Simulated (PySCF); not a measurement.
Structure from NMR data

Molecular formula: C4H9NOSi2. Simulated spectra:

¹H NMR (400 MHz, computed): δ 5.15 (m, 1H), 5.00 (m, 1H), 4.74 (m, 1H), 4.66 (m, 1H), 4.51 (m, 1H), 3.95 (m, 1H), 1.97 (m, 1H), 0.30 (m, 1H), -0.34 (m, 1H).

¹³C{¹H} NMR (computed): δ 122.6 (C), 67.0 (CH2), 13.8 (CH), -7.0 (CH2).

All values are calculated (PySCF): GFN2-xTB structure, σ from GIAO-PBE0/pcSseg-1. One computed conformer, non-relativistic Hamiltonian, no solvent model.

Referencing at the same level of theory: ¹H and ¹³C vs TMS.

Problem. Which candidate is it?
A. [SiH3]Nc1coc([SiH3])c1
B. [H]/N=C\[C@@]1([SiH3])C=CO[SiH2]1
C. N#C[C@H]1CO[SiH2]C[SiH2]1
D. C#C[Si@](N)(C=C)[SiH2]O
E. N#C[C@H]1C[Si@@H](O[SiH3])C1
F. N#C[C@H]1CC[SiH2]O[SiH2]1

Solution. C. 

- The formula gives 3 degrees of unsaturation (1 ring in the answer).
- 4 carbon signals for 4 carbons: no two carbons are equivalent.
- Carbon types of the structure: 1 × C, 1 × CH, 2 × CH2, leaving 4 H on heteroatoms.
- δC 122.6: nitrile carbon; typical of a nitrile.
- δC 67.0: sp3 CH2 bonded to O; pulled downfield by the heteroatom.
- δC -7.0: sp3 CH2 bonded to 2 Si; an electropositive neighbour leaves it electron-rich and shielded.
- δH 4.66, 3.95: hydrogen on an sp3 CH2 bonded to O; its carbon carries O, hence the downfield position.
- δH 0.30, -0.34: hydrogen on an sp3 CH2 bonded to 2 Si; an electropositive neighbour shields it, as in TMS itself.

The others: [SiH3]Nc1coc([SiH3])c1 would give 4 signals for carbon-bound and other non-exchanging H, not 9; [H]/N=C\[C@@]1([SiH3])C=CO[SiH2]1 would give 6 signals for carbon-bound and other non-exchanging H, not 9; C#C[Si@](N)(C=C)[SiH2]O would give 6 signals for carbon-bound and other non-exchanging H, not 9; N#C[C@H]1CC[SiH2]O[SiH2]1 has carbons computed at 126.0, 24.4, 15.0, 11.0; N#C[C@H]1C[Si@@H](O[SiH3])C1 would give 3 carbon signals, not 4.

Shifts are as computed. Against solution values, carbons near 30 ppm lie about +3 ppm off and those near 130 ppm about +5 ppm. Of 1211 compounds with measured shifts, 218 miss one by over three times the rms of a fit or turn the order of signals round; such compounds aren't used in these exercises. Multiplicities follow the n + 1 count of equivalent neighbours, as no J values were calculated; m marks all less simple cases, F and P coupling included.

Time and hardware: 6 timed runs behind this (PBE0/pcSseg-1 NMR shielding; inputs of 17 atoms) took 38 s to 1.9 min of wall time each (median 67 s), on one thread of various Arm Neoverse and Intel Xeon processors. The hosts were shared with other jobs, which can slow a run.
